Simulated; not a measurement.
Values are calculated unless marked as measured or tabulated.
All-electron atom: the palladium ion Pd3+ in [Kr] 4d6.5 4f0.5 (fractional occupations, a model configuration). Level of theory: scalar-relativistic Kohn-Sham, BLYP, spin-polarised, spherical densities, point nucleus; open shells are filled with parallel spins first (spin-orbit coupling, left out, can overturn this in heavy ions) (a radial shooting solver on a logarithmic mesh with Libxc functionals).

Unscreened Slater integrals over Kohn-Sham orbitals (hartree). They are taken over the spin-up orbitals.

integral,value
"F0(4f,4f)",0.23853
"F2(4f,4f)",0.11758
"F4(4f,4f)",0.075069
"F6(4f,4f)",0.054458
"F0(4f,4d)",0.31504
"F2(4f,4d)",0.082407
"F4(4f,4d)",0.041000
"G1(4f,4d)",0.069631
"G3(4f,4d)",0.040169
"G5(4f,4d)",0.027508
"F0(4f,4p)",0.32013
"F2(4f,4p)",0.064697
"G2(4f,4p)",0.031717
"G4(4f,4p)",0.020726
"F0(4f,4s)",0.32143
"G3(4f,4s)",0.020690
"F0(4d,4d)",0.70729
"F2(4d,4d)",0.35720
"F4(4d,4d)",0.23512
"F0(4d,4p)",0.78078
"F2(4d,4p)",0.39019
"G1(4d,4p)",0.49218
"G3(4d,4p)",0.30224
"F0(4d,4s)",0.80512
"G2(4d,4s)",0.36434
"F0(4p,4p)",0.88306
"F2(4p,4p)",0.46442
"F0(4p,4s)",0.91906
"G1(4p,4s)",0.62484
"F0(4s,4s)",0.96051

Derived for the open shells (J is the average intra-shell exchange parameter used in DFT+U). 4d: Racah B = F2/49 - 5 F4/441 = 0.004624 hartree, C = 35 F4/441 = 0.01866 hartree, C/B = 4.04, F4/F2 = 0.658, J = (F2 + F4)/14 = 0.04231 hartree. 4f: F4/F2 = 0.638, F6/F2 = 0.463, J = (286 F2 + 195 F4 + 250 F6)/6435 = 0.009616 hartree.

Run time: the calculation behind this took 0.29 s of wall time on one thread (processor not recorded).
